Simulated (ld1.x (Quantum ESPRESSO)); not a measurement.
## Building the PAW potential for Cr (Z = 24) (PBE, scalar-relativistic).

Input for ld1.x (Quantum ESPRESSO) 7.5:

```
&input
   title='Cr', zed=24., rel=1, dft='PBE', iswitch=3,
   config='[Ar] 3d5 4s1 4p0',
   nld=3, rlderiv=2.50, eminld=-7.0, emaxld=5.0, deld=0.02
 /
 &inputp
   pseudotype=3, lpaw=.true., tm=.true., lloc=-2, rcloc=1.95,
   nlcc=.true., new_core_ps=.true., rcore=1.35,
   which_augfun='PSQ', rmatch_augfun_nc=.true.,
   file_pseudopw='Cr.UPF', file_wfcaegen='ae.wfc', file_wfcncgen='nc.wfc', file_beta='beta', file_chi='chi', file_wfcusgen='us.wfc'
 /
6
3S  1  0   2.00   0.00  1.70  1.80  0.0
4S  2  0   1.00   0.00  1.70  1.80  0.0
3P  2  1   6.00   0.00  1.70  2.00  0.0
4P  3  1   0.00   0.00  1.70  2.00  0.0
3D  3  2   5.00   0.00  1.65  2.30  0.0
3D  3  2   0.00   0.35  1.65  2.30  0.0
 &test
   configts(1)='3s2 3p6 3d5 4s1 4p0'
 /
```

Command:

```bash
ld1.x < Cr.in > Cr.out
```

The program printed (shortened: banner, matrices, multipoles, cross overlaps and the repeated all-electron block are left out):

```
Program LD1 v.7.5
     --------------------------- All-electron run ----------------------------

     Cr
     scalar relativistic calculation

     atomic number is 24.00
     dft =PBE   lsd =0 sic =0 latt =0  beta=0.20 tr2=1.0E-14
     Exchange-correlation= PBE
                           (   1   4   3   4   0   0   0)
     mesh =1183 r(mesh) =  99.18097 a.u. xmin = -7.00 dx = 0.01250
     1 Ry =  13.60569312 eV, c = 137.03599908

     n l     nl                  e(Ry)          e(Ha)          e(eV)
     1 0     1S 1( 2.00)      -432.2430      -216.1215     -5880.9659
     2 0     2S 1( 2.00)       -49.0343       -24.5172      -667.1462
     2 1     2P 1( 6.00)       -41.2106       -20.6053      -560.6988
     3 0     3S 1( 2.00)        -5.4382        -2.7191       -73.9910
     3 1     3P 1( 6.00)        -3.3400        -1.6700       -45.4429
     3 2     3D 1( 5.00)        -0.2141        -0.1070        -2.9129
     4 0     4S 1( 1.00)        -0.2945        -0.1473        -4.0069
     4 1     4P 1( 0.00)        -0.0727        -0.0363        -0.9885

     final scf error:  2.9E-15 reached in  30 iterations

     Etot =   -2101.058399 Ry,   -1050.529200 Ha,  -28586.355814 eV

     Ekin =    2122.324354 Ry,    1061.162177 Ha,   28875.693865 eV
     Encl =   -5013.937674 Ry,   -2506.968837 Ha,  -68218.097330 eV
     Eh   =     887.776586 Ry,     443.888293 Ha,   12078.815786 eV
     Exc  =     -97.221665 Ry,     -48.610832 Ha,   -1322.768135 eV

     normalization and overlap integrals

     s(1S/1S) =  1.000000  <r> =   0.0636  <r2> =    0.0054  r(max) =   0.0417
     s(2S/2S) =  1.000000  <r> =   0.2931  <r2> =    0.1015  r(max) =   0.2428
     s(2P/2P) =  1.000000  <r> =   0.2598  <r2> =    0.0831  r(max) =   0.1988
     s(3S/3S) =  1.000000  <r> =   0.9019  <r2> =    0.9400  r(max) =   0.7764
     s(3P/3P) =  1.000000  <r> =   0.9660  <r2> =    1.1034  r(max) =   0.7961
     s(3D/3D) =  1.000000  <r> =   1.5165  <r2> =    3.3298  r(max) =   0.8369
     s(4S/4S) =  1.000000  <r> =   3.4357  <r2> =   13.7956  r(max) =   2.7441
     s(4P/4P) =  1.000000  <r> =   5.2574  <r2> =   33.3166  r(max) =   3.9430

     ------------------------ End of All-electron run ------------------------

     --------------------- Generating PAW atomic setup --------------------

      Generating local potential from pseudized AE potential:
      Matching radius rcloc =   1.9500
      Enforcing V''(0)=0 (lloc=-2)

      Local pseudo, rcloc= 1.958 Estimated cut-off energy=     8.42 Ry

      Computing core charge for nlcc:

       r > 1.36 : true rho core
      Core charge pseudized with two Bessel functions
      Integrated core pseudo-charge :   0.01
      Wfc-us  3S rcutus= 1.817  Estimated cut-off energy=    17.13 Ry
      Wfc-us  4S rcutus= 1.817  Estimated cut-off energy=    35.36 Ry
      Wfc-us  3P rcutus= 2.008  Estimated cut-off energy=    21.61 Ry
      Wfc-us  4P rcutus= 2.008  Estimated cut-off energy=    41.01 Ry
      Wfc-us  3D rcutus= 2.275  Estimated cut-off energy=    22.43 Ry
      Wfc-us  3D rcutus= 2.275  Estimated cut-off energy=    37.68 Ry

     Required augmentation: PSQ   radius:    2.300000

     Q pseudized with Bessel functions
     Expected ecutrho=     144.9592 due to l1=  2   l2=  2

     Estimated PAW energy = -247.529384 Ryd

     ------------------- End of pseudopotential generation -------------------

     Computing logarithmic derivative in   2.49856
     Computing logarithmic derivative in   2.49856
     Computing the partial wave expansion
     R is outside the sphere for l=    0 j= 0.00
     R is outside the sphere for l=    0 j= 0.00
     R is outside the sphere for l=    1 j= 0.00
     R is outside the sphere for l=    1 j= 0.00
     R is outside the sphere for l=    2 j= 0.00
     R is outside the sphere for l=    2 j= 0.00

     ---------------------- Testing the pseudopotential ----------------------

     Cr
     scalar relativistic calculation

     atomic number is 24.00   valence charge is 14.00
     dft = SLA  PW   PBX  PBC   lsd =0 sic =0 latt =0  beta=0.20 tr2=1.0E-14
     mesh =1183 r(mesh) =  99.18097 xmin = -7.00 dx = 0.01250

     n l     nl             e AE (Ry)        e PS (Ry)    De AE-PS (Ry)
     1 0     3S   1( 2.00)       -5.43824       -5.43825        0.00001
     2 1     3P   1( 6.00)       -3.33999       -3.34000        0.00001
     3 2     3D   1( 5.00)       -0.21409       -0.21411        0.00001
     2 0     4S   1( 1.00)       -0.29450       -0.29451        0.00001
     3 1     4P   1( 0.00)       -0.07265       -0.07266        0.00001

     eps = 1.4E-15  iter = 10

     Etot =   -2101.058399 Ry,   -1050.529200 Ha,  -28586.355814 eV
     Etotps =  -247.529381 Ry,    -123.764690 Ha,   -3367.808791 eV

     Ekin =     199.435678 Ry,      99.717839 Ha,    2713.460629 eV
     Encl =    -496.975214 Ry,    -248.487607 Ha,   -6761.692253 eV
     Ehrt =     147.231822 Ry,      73.615911 Ha,    2003.190994 eV
     Ecxc =     -97.221667 Ry,     -48.610833 Ha,   -1322.768162 eV
     (Ecc =      -0.001433 Ry,      -0.000717 Ha,      -0.019501 eV)

     ---------------------- End of pseudopotential test ----------------------
```

Generation and configuration tests took about 3.1 s on one core of a shared server CPU.

Transferability test of the new file with ld1.x, input:

```
&input
   title='Cr', zed=24., rel=1, dft='PBE', iswitch=2,
   config='[Ar] 3d5 4s1 4p0'
 /
 &test
   file_pseudo='Cr.UPF', nconf=8,
   configts(1)='3s2 3p6 3d5 4s1 4p0',
   configts(2)='3s2 3p6 3d5 4s0 4p0',
   configts(3)='3s2 3p6 3d4 4s0 4p0',
   configts(4)='3s2 3p6 3d3 4s0 4p0',
   configts(5)='3s2 3p6 3d6 4s0 4p0',
   configts(6)='3s2 3p6 3d5 4s0.5 4p0',
   configts(7)='3s2 3p6 3d5 4s0 4p1',
   configts(8)='3s2 3p6 3d5.5 4s0.5 4p0'
 /
```

```bash
ld1.x < Cr.test.in > Cr.test.out
```

Pseudopotential blocks of its output, shortened (energy terms left out; the distinct warnings before each block abridged to one line each):

```
     ---------------------- Testing the pseudopotential ----------------------

     n l     nl             e AE (Ry)        e PS (Ry)    De AE-PS (Ry)
     1 0     3S   1( 2.00)       -5.43824       -5.43825        0.00001
     2 1     3P   1( 6.00)       -3.33999       -3.34000        0.00001
     3 2     3D   1( 5.00)       -0.21409       -0.21411        0.00001
     2 0     4S   1( 1.00)       -0.29450       -0.29451        0.00001
     3 1     4P   1( 0.00)       -0.07265       -0.07266        0.00001

     eps = 1.6E-15  iter = 10

     Etot =   -2101.058399 Ry,   -1050.529200 Ha,  -28586.355814 eV
     Etotps =  -247.529381 Ry,    -123.764690 Ha,   -3367.808791 eV

     ---------------------- End of pseudopotential test ----------------------

          Warning: n=1, l=0 expected 0 nodes, found 1
     ---------------------- Testing the pseudopotential ----------------------

     n l     nl             e AE (Ry)        e PS (Ry)    De AE-PS (Ry)
     1 0     3S   1( 2.00)       -5.95220       -5.95071       -0.00149
     2 1     3P   1( 6.00)       -3.85684       -3.85554       -0.00130
     3 2     3D   1( 5.00)       -0.72577       -0.72503       -0.00074
     2 0     4S   1( 0.00)       -0.73147       -0.73180        0.00034
     3 1     4P   1( 0.00)       -0.44104       -0.44118        0.00014

     eps = 3.3E-15  iter = 15

     Etot =   -2100.551196 Ry,   -1050.275598 Ha,  -28579.454958 eV
     Etotps =  -247.021951 Ry,    -123.510976 Ha,   -3360.904862 eV
     dEtot_ae =       0.507204 Ry
     dEtot_ps =       0.507429 Ry,   Delta E=      -0.000226 Ry

     ---------------------- End of pseudopotential test ----------------------

          BEWARE! Errors in PS-KS equations
     Warning: n=2, l=0 expected 1 nodes, found 3
     Warning: n=2, l=1 expected 0 nodes, found 1
     Warning: n=3, l=1 expected 1 nodes, found 3
     ---------------------- Testing the pseudopotential ----------------------

     n l     nl             e AE (Ry)        e PS (Ry)    De AE-PS (Ry)
     1 0     3S   1( 2.00)       -6.99316       -6.99316        0.00000
     2 1     3P   1( 6.00)       -4.88474       -4.88474        0.00000
     3 2     3D   1( 4.00)       -1.67988       -1.79003        0.11015  !
     2 0     4S   1( 0.00)       -1.37009       -1.37009        0.00000
     3 1     4P   1( 0.00)       -0.98872       -0.98872        0.00000

     eps = 2.5E-22  iter =  4

     Etot =   -2099.371357 Ry,   -1049.685678 Ha,  -28563.402430 eV
     Etotps =  -123.842185 Ry,     -61.921092 Ha,   -1684.958759 eV
     dEtot_ae =       1.687043 Ry
     dEtot_ps =     123.687196 Ry,   Delta E=    -122.000153 Ry

     ---------------------- End of pseudopotential test ----------------------

          BEWARE! Errors in PS-KS equations
     ---------------------- Testing the pseudopotential ----------------------

     n l     nl             e AE (Ry)        e PS (Ry)    De AE-PS (Ry)
     1 0     3S   1( 2.00)       -8.28423       -8.28423        0.00000
     2 1     3P   1( 6.00)       -6.15492       -6.15492        0.00000
     3 2     3D   1( 3.00)       -2.87533       -3.12055        0.24522  !
     2 0     4S   1( 0.00)       -2.13084       -2.13084        0.00000
     3 1     4P   1( 0.00)       -1.66504       -1.66504        0.00000

     eps = 7.7E-23  iter =  4

     Etot =   -2097.111372 Ry,   -1048.555686 Ha,  -28532.653770 eV
     Etotps =  -136.246896 Ry,     -68.123448 Ha,   -1853.733450 eV
     dEtot_ae =       3.947027 Ry
     dEtot_ps =     111.282485 Ry,   Delta E=    -107.335458 Ry

     ---------------------- End of pseudopotential test ----------------------

          BEWARE! Errors in PS-KS equations
     ---------------------- Testing the pseudopotential ----------------------

     n l     nl             e AE (Ry)        e PS (Ry)    De AE-PS (Ry)
     1 0     3S   1( 2.00)       -5.27528       -5.61363        0.33836  !
     2 1     3P   1( 6.00)       -3.18328       -3.04419       -0.13909  !
     3 2     3D   1( 6.00)       -0.09794       -0.03820       -0.05974  !
     2 0     4S   1( 0.00)       -0.26129       -0.26129        0.00000
     3 1     4P   1( 0.00)       -0.06238       -0.06238        0.00000

     eps = 1.5E-19  iter = 16

     Etot =   -2100.931120 Ry,   -1050.465560 Ha,  -28584.624093 eV
     Etotps =  -103.108833 Ry,     -51.554417 Ha,   -1402.867142 eV
     dEtot_ae =       0.127279 Ry
     dEtot_ps =     144.420547 Ry,   Delta E=    -144.293268 Ry

     ---------------------- End of pseudopotential test ----------------------

          ---------------------- Testing the pseudopotential ----------------------

     n l     nl             e AE (Ry)        e PS (Ry)    De AE-PS (Ry)
     1 0     3S   1( 2.00)       -5.67991       -5.67941       -0.00050
     2 1     3P   1( 6.00)       -3.58319       -3.58277       -0.00042
     3 2     3D   1( 5.00)       -0.45608       -0.45591       -0.00018
     2 0     4S   1( 0.50)       -0.50443       -0.50459        0.00016
     3 1     4P   1( 0.00)       -0.24687       -0.24694        0.00007

     eps = 5.0E-15  iter = 19

     Etot =   -2100.859459 Ry,   -1050.429729 Ha,  -28583.649091 eV
     Etotps =  -247.330375 Ry,    -123.665188 Ha,   -3365.101185 eV
     dEtot_ae =       0.198940 Ry
     dEtot_ps =       0.199005 Ry,   Delta E=      -0.000065 Ry

     ---------------------- End of pseudopotential test ----------------------

          ---------------------- Testing the pseudopotential ----------------------

     n l     nl             e AE (Ry)        e PS (Ry)    De AE-PS (Ry)
     1 0     3S   1( 2.00)       -5.54083       -5.54043       -0.00040
     2 1     3P   1( 6.00)       -3.44382       -3.44353       -0.00029
     3 2     3D   1( 5.00)       -0.31390       -0.31387       -0.00003
     2 0     4S   1( 0.00)       -0.36372       -0.36388        0.00016
     3 1     4P   1( 1.00)       -0.12692       -0.12697        0.00005

     eps = 4.4E-15  iter = 19

     Etot =   -2100.829013 Ry,   -1050.414507 Ha,  -28583.234855 eV
     Etotps =  -247.299918 Ry,    -123.649959 Ha,   -3364.686791 eV
     dEtot_ae =       0.229386 Ry
     dEtot_ps =       0.229463 Ry,   Delta E=      -0.000077 Ry

     ---------------------- End of pseudopotential test ----------------------
```

The test run then stopped with an error in new_paw_hamiltonian: “negative rho”.
